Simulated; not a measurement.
The numbers below are computed, except where a source is named.
Exchange energies: the exact (Fock) value of the Kohn-Sham orbitals and density-functional approximations, as 100 (|E| - |E exact|)/|E exact|, negative where the magnitude is too small. Species: Mt4+ [Rn] 5f14 6d5; Co4+ [Ar] 3d5; Zn+ [Ar] 3d10 4s1. Code: a radial shooting solver on a logarithmic mesh with Libxc functionals. Model: non-relativistic Kohn-Sham, LDA (Slater exchange, Perdew-Wang correlation), spin-polarised, spherical densities, point nucleus. Every spin shell is full or empty, so the densities are truly spherical. Functionals are evaluated on that one density, not self-consistently.

functional           Mt4+      Co4+       Zn+
exact (hartree)  -568.613  -56.5562  -69.2495
LDA                 -3.32     -6.48     -5.66
B88                 +0.03     +0.03     +0.41
PBEsol              -1.61     -2.91     -2.37
OPTX                +2.23     +0.56     +1.03
WC                  -0.57     -1.22     -0.72
AM05                -3.17     -5.81     -5.12
B86b                -0.05     +0.05     +0.43
APBE                +0.16     +0.46     +0.82
revTPSS             -0.90     -0.69     -0.43
r2SCAN              -0.26     -0.01     +0.22
MS2                 -0.71     -0.25     -0.08
TASK                -1.61     -2.63     -2.42

Cost: 3 timed runs behind this needed 0.13 to 0.32 s of wall time each, on one thread (processor not recorded).
